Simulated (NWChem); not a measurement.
```json
[
 {"": "A", "SMILES": "[Br][SnH]", "formula": "SnHBr, singlet", "geometry optimised at": "PBE0/def2-SVP"},
 {"": "B", "SMILES": "B(Br)F", "formula": "BHBrF", "geometry optimised at": "PBE0/def2-SVP"},
 {"": "C", "SMILES": "[GeH3][CH3]", "formula": "CH6Ge", "geometry optimised at": "PBE-D3(BJ)/def2-SVP"},
 {"": "D", "SMILES": "[Rb][I]", "formula": "RbI", "geometry optimised at": "PBE0/def2-SVP"}
]
```

Question: Rank by vertical ionisation energy (ΔSCF), lowest first, as NWChem gives it at CAM-B3LYP/def2-SVP; def2 core potentials past Kr.

Answer: D (7.55 eV), A (9.17 eV), B (11.46 eV), C (11.73 eV)
